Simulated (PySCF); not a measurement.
## Fine-structure interval along the 13-electron series

Calculated with PySCF 2.14 and a two-component X2C-1e Hamiltonian (Gaussian nucleus, no Breit or QED terms), each ion in its own even-tempered basis scaled to its charge; GMP2 freezes 1s2 and drops the highest virtual spinors. Values in cm⁻¹.

| ion | configuration | GHF (screened spin-orbit) | GMP2 (screened spin-orbit) | GHF (bare spin-orbit) |
| --- | --- | --- | --- | --- |
| Fr⁷⁴⁺ | [Ne] 3s2 3p1 | 6505600 | 6496700 | 6684800 |
| Ra⁷⁵⁺ | [Ne] 3s2 3p1 | 6883900 | 6874600 | 7072300 |
| Ac⁷⁶⁺ | [Ne] 3s2 3p1 | 7281000 | 7272000 | 7479000 |

Between Z = 87 and Z = 89 the GHF (bare spin-orbit) value grows as Z to the power 4.94.
